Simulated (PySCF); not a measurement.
Structure problem from calculated spectra and properties.

Elements present: C, H, N and Si. Monoisotopic mass: 124.0457 u.

- Polarisability: 100.9 au [PBE0/def2-SVPD]
- 13C NMR: chemical shifts (computed TMS as zero) by class: 155.0 (1 C), 137.6 (1 C), 129.7 (1 C), 126.9 (1 C), 125.3 (1 C) ppm [GIAO PBE0/pcSseg-1]
- Triplet: lowest triplet excitation (Tamm–Dancoff): 3.02 eV [TDA PBE0/def2-SVPD]
- 1H NMR: chemical shifts (computed TMS as zero) by class: 7.37 (1 H), 7.11 (1 H), 6.70 (1 H), 6.60 (1 H), 5.71 (1 H), 5.09 (3 H) ppm [GIAO PBE0/pcSseg-1]
- Dipole: 3.24 D [PBE0/def2-SVPD]
- Rotational structure: rotational constants A, B, C: 2.388, 1.683, 0.999 GHz [GFN2-xTB]

Gas-phase values; electronic properties from PySCF, density fitting. Levels stand in brackets. One conformer (not necessarily the lowest) at the GFN2-xTB geometry, without solvent, vibrations or thermal averaging. NMR classes are plain means over equivalent atoms (diastereotopic ones count apart unless rotation or inversion swaps them), as if these changed places fast.

Problem. Which formula fits the mass and the elements?

Solution. C5H8N2Si (calculated 124.0457). No other formula that holds each of these elements comes within 0.0003 u with a fitting electron parity and a possible valence count.

Problem. What is the compound? Reason from the data.

Solution. Numbering: `[CH2:1]=[CH:2][c:3]1[n:4][cH:5][cH:6][n:7]1[SiH3:8]`. Its formula, C5H8N2Si, gives 4 degrees of unsaturation: 1 ring and 3 π bonds in the structure found (Kekulé form). 5 carbons fall into 5 classes; from least to most shielded: substituted aromatic carbon [C3] (155.0 ppm), aromatic CH next to a ring nitrogen [C5] (137.6 ppm), alkene CH carbon [C2] (129.7 ppm), aromatic CH next to a ring nitrogen [C6] (126.9 ppm), terminal =CH2 carbon [C1] (125.3 ppm). Hydrogen classes from least to most shielded: 1 H on an aromatic CH next to a ring nitrogen, C5 (7.37 ppm), 1 H on a terminal =CH2 carbon, C1 (7.11 ppm), 1 H on an aromatic CH next to a ring nitrogen, C6 (6.70 ppm), 1 H on an alkene CH carbon, C2 (6.60 ppm), 1 H on a terminal =CH2 carbon, C1 (5.71 ppm), 3 H on an SiH3 silicon, Si8 (5.09 ppm). The optimised geometry has point group Cs and is an asymmetric top. Structure: `C=Cc1nccn1[SiH3]`. Computed isomers that give other values at the same levels: `Cc1cc([SiH3])cnn1` (13C chemical shifts (computed TMS as zero) by class: 162.8 (1 C), 157.7 (1 C), 137.3 (1 C), 132.7 (1 C), 25.2 (1 C) ppm); `C#CCNC[SiH2]C#N` (13C chemical shifts (computed TMS as zero) by class: 125.5 (1 C), 91.9 (1 C), 86.9 (1 C), 42.6 (1 C), 39.0 (1 C) ppm); `C=N[SiH2]n1cccc1` (13C chemical shifts (computed TMS as zero) by class: 172.2 (1 C), 127.1 (2 C), 117.5 (2 C) ppm). The assignments are read from this structure; whether some other isomer fits the data as well wasn't checked.

Conformer computed: `[CH2:1]=[CH:2][c:3]1[n:4][cH:5][cH:6][n:7]1[SiH3:8]`: C1–C2–C3–N4 0°.

Wall time of the runs with 16 atoms in the input: TDDFT PBE0/def2-SVPD, 27 s; PBE0/pcSseg-1 NMR shielding (4 runs), 20 to 49 s each. They ran on one thread of various Arm Neoverse and Intel Xeon processors (where recorded). The times give a sense of scale, and aren't a controlled comparison. Some hosts were shared with other jobs.
